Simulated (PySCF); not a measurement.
C5H6F4O (charge +1 and doublet state).
Z-matrix (Å and degrees, GFN2-xTB geometry), rows numbered from 1:
```
C 
O   1  1.3956
C   2  1.2856  1  122.52
C   3  1.3881  2  121.78  1   179.44
C   4  1.4709  3  125.96  2     0.50
F   5  1.3455  4  113.70  3    -0.37
C   4  1.5253  3  118.23  2   178.17
F   7  1.3274  4  111.55  3    28.61
F   7  1.3281  4  111.04  3   149.88
F   7  1.3346  4  109.71  3   -90.94
H   1  1.0987  2  107.78  3  -122.87
H   1  1.0927  2  113.49  3     0.27
H   1  1.0986  2  107.75  3   123.57
H   3  1.0933  2  119.76  1    -0.08
H   5  1.1104  4  111.18  3   121.73
H   5  1.1106  4  111.03  3  -122.47
```

The hyperfine couplings belong to this conformer and change with its torsions.

Identity: `CO[CH+][C](CF)C(F)(F)F` [radical] (charge +1).

Computed with PySCF, UKS B3LYP, pcH-1 on C F H O, non-relativistic, mean-field spin-orbit, GIAO. One conformer (not necessarily the lowest) at the GFN2-xTB geometry, without solvent, vibrations or thermal averaging. The geometry wasn't refined by DFT: couplings that depend on bond lengths, twists or pyramidal angles can differ widely from those at the functional's own minimum, by a factor of two or more for some ions and for spin on atoms past the first row. Stability of the SCF solution: not tested.

Predict the first-order ENDOR lines of F8/F9/F10, F6, H15/H16, H11/H12/H13 and H14 under fast tumbling at B = 1211.3 mT (Q band).

ν± = |νn ± a/2|, one line for each electron-spin manifold; νn = |g_N| × 7.62259 MHz/T × B.

| nuclei | isotope | g_N | νn (MHz) | a_iso (MHz) | lower line (MHz) | upper line (MHz) |
| --- | --- | --- | --- | --- | --- | --- |
| F8/F9/F10 | 19F | 5.2577 | 48.55 | 14.04 | 41.53 | 55.57 |
| F6 | 19F | 5.2577 | 48.55 | 4.57 | 46.26 | 50.83 |
| H15/H16 | 1H | 5.5857 | 51.57 | 135.83 | 16.34 | 119.49 |
| H11/H12/H13 | 1H | 5.5857 | 51.57 | 39.90 | 31.62 | 71.52 |
| H14 | 1H | 5.5857 | 51.57 | -9.58 | 46.78 | 56.36 |

Which pairs are centred on the nuclear Larmor frequency, and which on half the coupling?

Centred on νn, since |a| < 2νn: F8/F9/F10, F6, H11/H12/H13 and H14. Centred on |a|/2 and split by 2νn: H15/H16.

At what field would the lower line of H15/H16 fall to zero frequency?

Where νn = |a|/2, that is B = 67.91 MHz/(5.5857 × 7.62259 MHz/T) = 1600 mT, as far as first order holds there.

Class means assume fast exchange of nuclei equivalent by connectivity; if that motion is slow, each nucleus keeps its own coupling. The three 1H nuclei of mean +39.9 MHz run from -1.1 to 60.8 MHz in the frozen geometry. The three 19F nuclei of mean +14.0 MHz run from -3.8 to 35.9 MHz in the frozen geometry.

The largest Mulliken spin populations are on C4 (+0.54), O2 (+0.26) and C3 (+0.08). The angles at C4 add up to 360.0°, so it is planar.

Run time: the PySCF run behind this (16 atoms in its input) took 1.7 min on one thread of Arm Neoverse V1, with a peak memory of 1.1 GiB. The host was shared with other jobs, which can slow a run.
